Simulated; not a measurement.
Results of a calculation; reference values are marked as such.
All-electron atom: Po60+ in [Ar] 3d6 (the NIST ground configuration).

Level of theory: scalar-relativistic Kohn-Sham, exchange-only B88, spin-unpolarised, spherical densities, finite nucleus; Fermi nuclear charge, rms radius 5.5628 fm (a radial shooting solver on a logarithmic mesh with Libxc functionals).

Energy parts (hartree):
total: -18753.3049
kinetic: 21736.8485
electron-nucleus: -42812.1817
Hartree: 2571.5849
exchange: -249.5566

Orbitals (lengths in bohr, moments of r in powers of bohr; <r^-3> diverges for s and p1/2; r(90%) holds 90 % of the orbital's charge):
orbital,occ.,eigenvalue (hartree),r(90%),<r^-3>,<r^4>
1s,2,-3576.137,0.0285,-,3.133e-07
2s,2,-765.2927,0.101,-,0.00004377
2p,6,-675.1275,0.0968,32890,0.00003660
3s,2,-283.8821,0.237,-,0.001349
3p,6,-257.8154,0.242,8482,0.001448
3d,6,-234.6835,0.223,1032,0.001021
4s,0,-144.9099,0.442,-,0.01682
4p,0,-134.7084,0.457,3176,0.01902
4d,0,-125.4183,0.452,388.6,0.01782
4f,0,-118.2992,0.408,105.9,0.01143

The highest occupied level is 3d at -6386.1 eV. Summed over all electrons, <r^2> = 0.4296 bohr^2, which gives a Langevin (diamagnetic) susceptibility term of -0.34 x 10^-6 cm^3/mol. For comparison, the ionisation energy in NIST's Atomic Spectra Database is 6405 eV (theoretical). In exact Kohn-Sham theory the highest level is minus the ionisation energy; the functional's error, spin-orbit coupling or QED terms that a run lacks, the filling of open shells and the uncertainty of a tabulated value can all part the two.

Beside tabulated values, note that spin-unpolarised runs miss the spin-polarisation part of the exchange energy of open shells, and scalar-relativistic runs lack spin-orbit coupling.

Time and hardware: the run behind this took 0.09 s of wall time on one thread (processor not recorded).
